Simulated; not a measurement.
Removal energies from the thorium ion Th11+, [Xe] 4f14 5d10 6s1, by Delta-SCF beside the eigenvalue of the level emptied. Calculated with a radial shooting solver on a logarithmic mesh with Libxc functionals: scalar-relativistic Kohn-Sham, PBE, spin-polarised, spherical densities, finite nucleus; Fermi nuclear charge, rms radius of each element as measured or else 0.836 A^(1/3) + 0.57 fm. Open shells are filled with parallel spins first.

\begin{tabular}{lrrr}
removed from & final configuration & Delta-SCF (eV) & -eigenvalue (eV) \\ \hline
6s & [Xe] 4f14 5d10 & 185.52 & 177.84 \\
5d & [Xe] 4f14 5d9 6s1 & 246.02 & 234.50 \\
5p & [Kr] 4d10 4f14 5s2 5p5 5d10 6s1 & 349.02 & 336.29 \\
5s & [Kr] 4d10 4f14 5s1 5p6 5d10 6s1 & 443.33 & 429.54 \\
\end{tabular}

Timing: 5 timed runs behind this took 0.29 to 0.41 s of wall time each (median 0.3 s), on one thread (processor not recorded).
